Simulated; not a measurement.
**What each rung costs, and what it gives**

Saddle point of C$_{2}$H$_{8}$AlN, closed shell (C₂H₈AlN ([CH3][N]([CH3])[AlH2]) → C₂H₅N (C=NC) + AlH₃ (still joined by a long Al–N bond); bonds formed: Al1–H5; bonds broken: C4–H5; bonds weakened to dative contacts: Al1–N2), PBE0-D4/def2-TZVP structure:

```
12
angstrom
Al -0.7507 1.2476 0.6381
N 0.7325 0.0164 0.1019
C 0.5616 -1.3849 0.4639
C 0.3701 0.3413 -1.1138
H -1.3644 1.0134 -0.9216
H -1.5977 0.3660 1.6473
H -0.2436 2.7343 0.8448
H 1.2455 -2.0063 -0.1207
H 0.7935 -1.5154 1.5193
H -0.4623 -1.7389 0.2936
H 0.6460 1.3232 -1.4922
H 0.0697 -0.3969 -1.8607
```

Barriers are electronic and count from the start structure reached by relaxing down the imaginary mode.

Computed with an electronic-structure code (basis: as named in each row); correlated methods freeze the cores. B3LYP uses VWN-RPA correlation. Extrapolation: Hartree–Fock as exp(−7.88 √X), correlation as X^−2.97.

Times are rough, for one single point on 4 threads of a shared host (Arm Neoverse V2).

The estimate by CCSD(T) at an estimated basis limit (MP2 extrapolated from triple and quadruple zeta, plus CCSD(T) − MP2 in triple zeta) is 179.4 kJ/mol.

```
      method       basis  time (s)  barrier (kJ/mol)  method less estimate
          HF      STO-3G   under 1             348.7                 169.3
      PBE-D4      STO-3G   under 1             226.3                  46.9
       SPW92    def2-SVP   under 1             158.0                 -21.4
    B3LYP-D4       6-31G   under 1             210.8                  31.4
      PBE-D4    def2-SVP   under 1             156.4                 -22.9
     PBE0-D4    def2-SVP   under 1             174.3                  -5.1
       SPW92  def2-TZVPP   under 1             157.1                 -22.2
      PBE-D4  def2-TZVPP         1             154.7                 -24.6
     BLYP-D4  def2-TZVPP         1             159.2                 -20.2
    B3LYP-D4  def2-TZVPP         2             171.8                  -7.5
    BHLYP-D4  def2-TZVPP         2             187.5                   8.1
     PBE0-D4  def2-TZVPP         2             170.1                  -9.2
CAM-B3LYP-D4  def2-TZVPP         2             182.3                   2.9
     CCSD(T)    def2-SVP         2             182.8                   3.4
     wB97M-V    def2-SVP         3             181.1                   1.7
   r2SCAN-D4  def2-TZVPP         3             159.0                 -20.4
  r2SCAN0-D4  def2-TZVPP         3             172.2                  -7.2
  RPA on PBE  def2-TZVPP         4             171.9                  -7.5
      B2PLYP  def2-TZVPP         4             178.6                  -0.8
    PBE-QIDH  def2-TZVPP         4             183.4                   4.0
     wB97X-V  def2-TZVPP         6             179.4                   0.0
     wB97M-V  def2-TZVPP         6             176.3                  -3.1
      B97M-V  def2-TZVPP         7             161.2                 -18.2
         MP2  def2-QZVPP        15             189.8                  10.4
     CCSD(T)  def2-TZVPP        74             178.8                  -0.6
```

All methods are single points on the PBE0-D4 structures.

T1 diagnostic: at most 0.017.

Such eliminations are a main way in which metal alkyl precursors decompose in metal-organic vapour deposition.

Labels in which every atom is bracketed show which atoms are joined, not bond orders.
